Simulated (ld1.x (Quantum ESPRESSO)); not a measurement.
# Ranking RRKJ potentials for curium (Cm)

All share these settings but for the change named:

- Element: curium
- Generator: ld1.x (Quantum ESPRESSO) 7.5
- Type: norm-conserving RRKJ (Kleinman–Bylander form)
- Functional: PBE
- Relativity: scalar-relativistic
- Frozen core: [Xe] 4f14 5d10
- Valence charge: 18
- Reference configuration: 5f7 6s2 6p6 6d1 7s2 7p0
- Partial waves: 6p (bound): rc 2.90 bohr; 6d (bound): rc 3.35 bohr; 5f (bound): rc 1.30 bohr; 6s (bound): rc 1.30 bohr
- Local potential: the s channel
- Core correction: none
- rho0: 0.001

Occupied shells without a wave of their own: 7s. They enter only through the test configuration that unscreens the potential.

Test errors are all-electron minus pseudo excitation energies from the reference, over 5f7 6s2 6p6 6d1 7s1 7p0; 5f7 6s2 6p6 6d1 7s0 7p0; 5f7 6s2 6p6 6d0 7s0 7p0; 5f7 6s2 6p6 6d1 7s0 7p1; 5f6 6s2 6p6 6d0 7s0 7p0; 5f6 6s2 6p6 6d2 7s2 7p0; 5f7 6s2 6p6 6d0 7s2 7p1. None of these files shows a bound ghost.

The base gives 340.4 meV.

Of 10 variants that were run, those that failed, showed a ghost or another fault, or gave nearly equal values are left out.

A variant can come out equal or close to the base, since the largest error may sit in a test that the change hardly touches while other tests move.

Q: Rank these variants by their largest absolute test error, smallest first.
A. all radii scaled by about 0.95 (s 1.24, p 2.76, d 3.18, f 1.24 bohr)
B. all radii scaled by about 1.05 (s 1.36, p 3.04, d 3.50, f 1.36 bohr)
C. all radii scaled by about 1.23 (s 1.60, p 3.56, d 4.12, f 1.60 bohr)
D. all radii scaled by about 0.91 (s 1.18, p 2.64, d 3.04, f 1.18 bohr)
E. all radii scaled by about 1.15 (s 1.50, p 3.36, d 3.86, f 1.50 bohr)

A: B (296.7 meV), E (382.6 meV), A (434.1 meV), C (553.1 meV), D (728.7 meV).

Run times: 6 timed runs behind this needed 2.8 to 2.9 s of wall time each (median 2.8 s), on one thread (processor not recorded).
